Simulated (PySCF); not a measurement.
C2H5ClO2Si, SMILES C=C(Cl)[SiH](O)O.

The structure is a stationary point at PBE0-D3(BJ)/def2-SVP. This is a generated structure with no PubChem entry under its InChIKey; it may be hypothetical. One conformer was computed; it need not be the lowest.

Two levels are set side by side: TDA-PBE/def2-SVPD (PySCF) and TDA-M06-2X/def2-SVPD (PySCF). Vertical, same geometry. The lowest singlet is HOMO−1→LUMO 98 % with PBE and HOMO−1→LUMO 88 % with the other functional; states are paired by order. Differences are taken from unrounded values.

```
quantity                               TDA-M06-2X  TDA-PBE  TDA-PBE minus TDA-M06-2X
-------------------------------------  ----------  -------  ------------------------
lowest singlet excitation (eV)               6.40     5.41                     -0.99
lowest triplet excitation (TDA) (eV)         4.30     3.94                     -0.36
first bright state (f over 0.05) (eV)        6.82     6.34                     -0.48
its oscillator strength                      0.25     0.06                     -0.19
```

A lower first singlet is the usual sign of a functional without exact exchange. Differences between two approximate levels are no errors against the true value.

Rough cost on one machine, each run with all the roots and properties that it gave: TDA-M06-2X against TDA-PBE about 10 times.
